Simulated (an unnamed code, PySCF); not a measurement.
CH5Ge2N, SMILES [CH]1=[N][GeH2][GeH2]1.

The structure is a stationary point at B3LYP-D3(BJ)/def2-SVP. This is a generated structure with no PubChem entry under its InChIKey; it may be hypothetical.

Vertical ionisation energy (IE) and electron affinity (EA) in eV. Rows of orbital energies are one-electron estimates. Where ΔSCF, EOM or ADC give a negative EA the extra electron is unbound and the value depends on the basis.

| level | IE | EA |
|---|---|---|
| −ε(HOMO), −ε(LUMO), ωB97X/def2-TZVP (PySCF) | 8.82 | -1.38 |
| −ε(HOMO), −ε(LUMO), PBE/def2-TZVP (PySCF) | 5.37 | 1.98 |
| ΔSCF, PBE0/def2-SVPD (unnamed code), final states of multiplicity 2 and 2 | 8.46 | -0.73 |
| ΔSCF, PBE/def2-SVPD (unnamed code), final states of multiplicity 2 and 2 | 8.41 | -0.54 |

Question: What vertical singlet–triplet gap does ΔSCF give with PBE0/def2-SVPD (unnamed code) and with PBE/def2-SVPD (unnamed code)? (The exact figures need the calculation; the answer reports its results.)

Answer: 3.05 and 3.07 eV (triplet above singlet where positive).
